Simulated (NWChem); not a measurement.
```json
[
 {"": "A", "SMILES": "N[Si@@H](O)[SiH2]F", "formula": "Si2NH6OF", "geometry optimised at": "PBE0/def2-SVP"},
 {"": "B", "SMILES": "N[SiH](O[SiH3])N", "formula": "Si2N2H8O", "geometry optimised at": "B3LYP/6-31G* (spherical d)"},
 {"": "C", "SMILES": "O[Se][SeH]", "formula": "H2Se2O", "geometry optimised at": "PBE0/def2-SVP"},
 {"": "D", "SMILES": "FC[SiH2]CF", "formula": "C2H6F2Si", "geometry optimised at": "PBE0/def2-SVP"}
]
```

**Question.** Rank by dipole moment, lowest first, as NWChem gives it at RPBE/6-31G*. Flexible species stand in one conformer each, which need not be the lowest.

**Answer.** C (0.74 D), D (1.09 D), B (1.45 D), A (1.93 D)
